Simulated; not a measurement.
Values are calculated unless marked as measured or tabulated.
Au IV, configuration [Xe] 4f14 5d8. Code: a radial shooting solver on a logarithmic mesh with Libxc functionals. Model: scalar-relativistic Kohn-Sham, SCAN, spin-unpolarised, spherical densities, finite nucleus; meta-GGA in the generalised Kohn-Sham scheme; Fermi nuclear charge, rms radius 5.4371 fm.

X-ray form factor f0, the Fourier transform of the density (f0(0) = 76):

sin(theta)/lambda (1/angstrom),f0 (electrons)
0.05,75.321
0.1,73.391
0.15,70.498
0.2,67.008
0.25,63.266
0.3,59.537
0.4,52.694
0.5,46.947
0.6,42.163
0.8,34.514
1,28.487
1.25,22.773
1.5,18.902
2,14.699

Time and hardware: the run behind this took 0.13 s of wall time on one thread (processor not recorded).
